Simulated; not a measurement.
Gas-phase electronic energies from the program, PBE0-D4/def2-TZVP geometries. CBS: MP2 limit from def2 TZ/QZ plus the TZ coupled-cluster correction, frozen cores. This one scheme is used for every species. One conformer a species, not always the lowest.

`B[C@@H](F)[Si@@H](N)F` + `[AlH2][SH]` → `B[S][AlH2]` + `N[SiH](F)CF`  (ligand exchange at a B–C bond)

| species | CCSD(T)/CBS(def2) energy (Eh) |
| --- | --- |
| `B[C@@H](F)[Si@@H](N)F` | -609.90189 |
| `[AlH2][SH]` | -641.61836 |
| `B[S][AlH2]` | -667.02114 |
| `N[SiH](F)CF` | -584.52271 |

Problem. Work out ΔE.

Solution. ΔE = (-667.02114) + (-584.52271) − (-609.90189) − (-641.61836) = -0.02360 Eh = -62.0 kJ/mol.

Largest T1 diagnostic among the species: 0.014.

Leaving LDA and LC-ωPBE aside and taking each functional with its dispersion term where it has one, the values, not all of them listed here, spread over 8.6 kJ/mol, from PBE-QIDH to CAM-B3LYP-D4. LDA lies +7.6 kJ/mol from PBE without D4.

Wall times of runs on species here: PBE0-D4/def2-TZVP vibrational analysis (4 runs), 32 s to 3.5 min each. They ran on 2 to 4 threads of Arm Neoverse V1 (where recorded). Some shared hosts; development build.
